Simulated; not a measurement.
A set of 12 reactions (hydrogenolysis), with CCSD(T)/CBS values in kJ/mol:

```csv
reaction,ΔE
`NB(O)C1C=C1` + H₂ → `C1=CC1` + `NBO`,-20.7
`FC/C=C(/F)C(F)F` + H₂ → `F/C=C\CF` + `FCF`,-54.8
`B[NH][GeH]([CH3])[F]` + H₂ → `[CH3][GeH2][F]` + `BN`,3.9
`N=[CH][AlH][NH2]` + H₂ → `[NH2][AlH2]` + `C=N`,-27.2
`C[CH2][ZnH]` + H₂ → `[CH3][ZnH]` + CH₄,-88.4
`[OH][GeH2][NH][SiH](O)O` + H₂ → `[OH][GeH3]` + `N[SiH](O)O`,25.3
`N/C=C\F` + H₂ → `C=CF` + NH₃,-74.6
`FCC(F)Br` + H₂ → `FCBr` + `CF`,-41.3
`N[Si](O)(F)Br` + H₂ → `N[SiH](O)Br` + H–F,129.8
`FB(S)[CH2][GeH3]` + H₂ → `FBS` + `[CH3][GeH3]`,0.8
`[SiH3]OCI` + H₂ → `CI` + `O[SiH3]`,-106.2
`C=C(Cl)[SiH2][SiH3]` + H₂ → `C=CCl` + `[SiH3][SiH3]`,-15.5
```

Isolated molecules relaxed with PBE0-D4/def2-TZVP; ΔE leaves out vibrations. CCSD(T)/CBS adds triple-zeta CCSD(T) − MP2 to the extrapolated MP2 energy (def2 sets, frozen cores). This one scheme is used for every species. Double bonds are as drawn, so ΔE can hold a change between cis and trans. Functionals use def2-TZVPP. B3LYP here is the variant with VWN-RPA as its local correlation; programs differ in this. def2 core potentials past Kr. For Br, Ge, I outer-core shells are correlated without core-valence functions, which leaves a few kJ/mol of doubt a bond. Scalar relativity is left out up to krypton. One conformer a species, not always the lowest.

(1) Give the mean, mean absolute and largest difference (level minus CCSD(T)/CBS, kJ/mol) for: PBE-D4, B3LYP-D4, ωB97X-V, ωB97M-V, B2PLYP, PBE, PBE0, SCS-MP2/def2-TZVPP, CCSD/def2-TZVPP, CCSD(T)/def2-TZVPP, HF/def2-QZVPP, MP2/def2-QZVPP, HF/CBS(def2), MP2/CBS(def2). (Best estimate.)

The largest T1 diagnostic in the set is 0.014, for `[CH3][ZnH]` (customary mark 0.02).

CCSD(T)/CBS is a level of theory with its own doubt, and the functionals carry their triple-zeta basis error, so these figures describe this set and don't rank the functionals.

Answers

(1) The program gave:
```tsv
level	mean	mean absolute	largest
PBE-D4	2.5	5.3	15.0
B3LYP-D4	-0.4	4.0	9.8
ωB97X-V	-1.4	3.7	6.1
ωB97M-V	-0.6	2.8	-5.8
B2PLYP	-5.7	6.3	-9.6
PBE	-4.1	7.0	-15.0
PBE0	-7.3	8.3	-16.2
SCS-MP2/def2-TZVPP	-1.7	2.4	-4.3
CCSD/def2-TZVPP	-5.9	5.9	-10.5
CCSD(T)/def2-TZVPP	-1.1	1.4	-4.0
HF/def2-QZVPP	-22.1	22.6	-32.2
MP2/def2-QZVPP	3.7	3.7	7.6
HF/CBS(def2)	-22.2	22.7	-32.2
MP2/CBS(def2)	4.2	4.2	9.3
```

Wall times of runs on species here (2 to 13 atoms): PBE-D4/def2-TZVPP single point (37 runs), 0.1 to 15 s each on 2 to 8 threads, plus one NVIDIA H100 GPU for one of the runs; B97M-V/def2-TZVPP single point (32 runs), 0.15 to 12 s each on 2 to 8 threads; PBE0-D4/def2-TZVP relaxation (37 runs), 0.15 s to 1.8 min each on 2 to 8 threads, plus one NVIDIA H100 GPU for one of the runs; PBE0-D4/def2-TZVP vibrational analysis (32 runs), 0.15 s to 4.8 min each on 2 to 8 threads. They ran on various AMD EPYC, Arm Neoverse and Intel Xeon processors (where recorded). Some hosts and some GPUs were shared, so the times are rough. The program was a development build.
